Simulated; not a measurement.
Calculated with an electronic-structure code (gas phase, PBE0-D4/def2-TZVP geometries, no zero-point term in ΔE). CBS: MP2 limit from def2 TZ/QZ plus the TZ coupled-cluster correction, frozen cores. This one scheme is used for every species. DFT in def2-TZVPP. One conformer a species, not always the lowest.

Reaction (formal exchange of groups at a C–C bond): `CCCCCCCO` + `O=CO` → `CCCCC(=O)O` + `CCCO`

```json
{"level": "PBE0-D4", "ΔE (kJ/mol)": "-38.3"}
{"level": "ωB97M-V", "ΔE (kJ/mol)": "-38.3"}
{"level": "PBE-QIDH", "ΔE (kJ/mol)": "-38.9"}
{"level": "r2SCANh", "ΔE (kJ/mol)": "-43.0"}
{"level": "MP2/def2-SVP", "ΔE (kJ/mol)": "-34.5"}
{"level": "CCSD(T)/def2-SVP", "ΔE (kJ/mol)": "-35.0"}
{"level": "HF/def2-TZVPP", "ΔE (kJ/mol)": "-45.6"}
{"level": "CCSD/def2-TZVPP", "ΔE (kJ/mol)": "-35.7"}
```

Task: What does CCSD(T)/CBS give? (Best estimate.)

Result: the program gave: -35.5 kJ/mol. The listed levels differ from it by -2.8, -2.8, -3.4, -7.5, 1.0, 0.5, -10.1, -0.2 kJ/mol.

Largest T1 diagnostic among the species: 0.016.

The D4 term adds +4.7 kJ/mol with B3LYP and +3.1 kJ/mol with PBE0; it sums over pairs of atoms, weighted by their polarisabilities, and B3LYP, whose exchange is more repulsive, gets the larger term. In def2-TZVPP, CCSD(T) changes the Hartree–Fock value by +11.1 kJ/mol (the triples alone add +1.1 kJ/mol) and MP2 changes it by +12.2 kJ/mol.

B3LYP here is the variant with VWN-RPA as its local correlation; programs differ in this.

CCSD(T)/CBS has its own doubt, a few kJ/mol and more with outer-core shells, so smaller differences from it don't rank the levels.

Wall times of runs on species here (5 to 24 atoms): CCSD(T)/def2-SVP single point (4 runs), 1.2 to 7.5 s each on 2 to 4 threads, plus one NVIDIA H100 GPU for 2 of the runs; PBE0-D4/def2-TZVP vibrational analysis (2 runs), 51 s to 2.4 min each on 2 threads. They ran on AMD EPYC or AMD EPYC 7R13 (where recorded). Some hosts and some GPUs were shared, so the times are rough. The program was a development build.
